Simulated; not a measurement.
Consider the substitution at a C–N bond: `NC([SiH3])[SiH3]` + H₂Te → `[SiH3]C([SiH3])[TeH]` + NH₃.

Program: an electronic-structure code. Geometries: PBE0-D4/def2-TZVP. ΔE: electronic, gas phase. CCSD(T)/CBS adds triple-zeta CCSD(T) − MP2 to the extrapolated MP2 energy (def2 sets, frozen cores). This one scheme is used for every species. DFT in def2-TZVPP. B3LYP here is the variant with VWN-RPA as its local correlation; programs differ in this. def2 core potentials past Kr. For Te outer-core shells are correlated without core-valence functions, which leaves a few kJ/mol of doubt a bond. Each species was taken in one conformer, which may not be the lowest.

CCSD(T)/CBS gives -88.5 kJ/mol.

**Question.** Another level gave -71.7 kJ/mol. Which?
A. PBE/def2-TZVPP
B. B3LYP-D4/def2-TZVPP
C. MP2/def2-TZVPP
D. SCS-MP2/def2-TZVPP

**Answer.** B. B3LYP-D4 -71.7, PBE -65.0, MP2/def2-TZVPP -93.0, SCS-MP2/def2-TZVPP -85.2 kJ/mol.

Largest T1 diagnostic among the species: 0.011.

The D4 term adds −10.4 kJ/mol with B3LYP and −5.4 kJ/mol with PBE0; it sums over pairs of atoms, weighted by their polarisabilities, and B3LYP, whose exchange is more repulsive, gets the larger term. In def2-TZVPP, CCSD(T) changes the Hartree–Fock value by −18.9 kJ/mol (the triples alone add −3.8 kJ/mol) and MP2 changes it by −32.6 kJ/mol.

CCSD(T)/CBS has its own doubt, a few kJ/mol and more with outer-core shells, so smaller differences from it don't rank the levels.

Wall times of runs on species here (3 to 13 atoms): PBE0-D4/def2-TZVPP single point (4 runs), 0.25 to 5 s each; CCSD(T)/def2-TZVPP single point (4 runs), 0.75 s to 5.2 min each. They ran on 2 to 4 threads of various AMD EPYC, Arm Neoverse and Intel Xeon processors (where recorded). Some hosts were shared, so the times are rough. The program was a development build.
